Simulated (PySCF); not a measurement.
Structure problem from calculated spectra and properties.

Formula: C6H6FN.

- 13C NMR: chemical shifts (computed TMS as zero) by class: 164.4 (1 C), 148.1 (1 C), 122.2 (2 C), 116.9 (2 C) ppm [GIAO PBE0/pcSseg-1]
- Dipole: 3.28 D [PBE0/pcSseg-1]
- 1H NMR: chemical shifts (computed TMS as zero) by class: 7.15 (2 H), 6.64 (2 H), 3.30 (2 H) ppm [GIAO PBE0/pcSseg-1]
- Rotational structure: rotational constants A, B, C: 5.639, 1.467, 1.165 GHz [GFN2-xTB]
- NMR, other nuclei: isotropic shieldings of nuclei other than C and H, by class: 194 (1 N), 306 (1 F) ppm [GIAO PBE0/pcSseg-1]

Electronic properties: PySCF, gas phase, density fitting. Levels stand in brackets. Isolated species at its GFN2-xTB geometry, gas phase. NMR values are class means; diastereotopic atoms form classes of their own.

Question: Give a SMILES that accounts for the data.

Answer: Numbering: `[NH2:1][c:2]1[cH:3][cH:4][c:5]([F:6])[cH:7][cH:8]1`. Its formula, C6H6FN, gives 4 degrees of unsaturation: 1 ring and 3 π bonds in the structure found (Kekulé form). 6 carbons fall into 4 classes; from least to most shielded: aromatic C–F carbon [C5] (164.4 ppm), aromatic carbon bearing nitrogen [C2] (148.1 ppm), aromatic CH carbon [C4/C7] (122.2 ppm, 2 C), aromatic CH carbon [C3/C8] (116.9 ppm, 2 C). Hydrogen classes from least to most shielded: 2 H on 2 aromatic CH carbons, C4/C7 (7.15 ppm), 2 H on 2 aromatic CH carbons, C3/C8 (6.64 ppm), 2 H on an aniline-type nitrogen, N1 (3.30 ppm). The other shieldings belong to: 194 ppm, aniline-type nitrogen [N1]; 306 ppm, aryl fluorine [F6]. The optimised geometry has point group Cs and is an asymmetric top. Structure: `Nc1ccc(F)cc1`. Computed isomers that give other values at the same levels: `Nc1ccccc1F` (rotational constant A: 3.305 GHz; this holds for the one conformer computed); `Nc1cccc(F)c1` (rotational constant A: 3.763 GHz; this holds for the one conformer computed); `C#C[C@H]1C=C(F)CN1` (rotational constant A: 4.247 GHz; this holds for the one conformer computed). The assignments are read from this structure; whether some other isomer fits the data as well wasn't checked.

Conformer computed: `[NH2:1][c:2]1[cH:3][cH:4][c:5]([F:6])[cH:7][cH:8]1`: H–N1–C2–C3 -21°, H–N1–C2–C3 -162°.

Run times: 4 timed runs behind this (inputs of 14 atoms) took 29 to 43 s of wall time each, on one thread (processor not recorded). Of these: PBE0/pcSseg-1 NMR shielding, 29 s.
